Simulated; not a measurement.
C III, 4 electrons, occupied as [He] 2p2 (not the ground configuration). All-electron calculation, scalar-relativistic Kohn-Sham, BLYP, spin-unpolarised, spherical densities, finite nucleus; Fermi nuclear charge, rms radius 2.4702 fm. Program: a radial shooting solver on a logarithmic mesh with Libxc functionals.

Normalised radial functions P(r) = r R(r), r in bohr:

```
   r/bohr * 2p (the largest magnitude, 0.833, reaches the edge; | marks zero)
  0.00837 *
  0.01022 *
  0.01259 *
  0.01537 *
  0.01878 *
  0.02293 *
  0.02824 *
  0.03449 |*
  0.04212 |*
  0.05145 |*
  0.06335 | *
  0.07737 |  *
   0.0945 |   *
   0.1164 |    *
   0.1421 |      *
   0.1736 |         *
    0.212 |             *
    0.261 |                  *
   0.3188 |                       *
   0.3894 |                             *
   0.4756 |                                    *
   0.5856 |                                           *
   0.7153 |                                                 *
   0.8736 |                                                     *
    1.067 |                                                      *
    1.314 |                                                   *
    1.605 |                                            *
     1.96 |                                  *
    2.413 |                       *
    2.947 |             *
      3.6 |      *
    4.397 |  *
```

2p: eigenvalue -31.098 eV, 0 radial nodes, <r> = 1.34 bohr, 90 % of the charge inside 2.20 bohr.

Time and hardware: the calculation behind this took 0.09 s on one thread (processor not recorded).
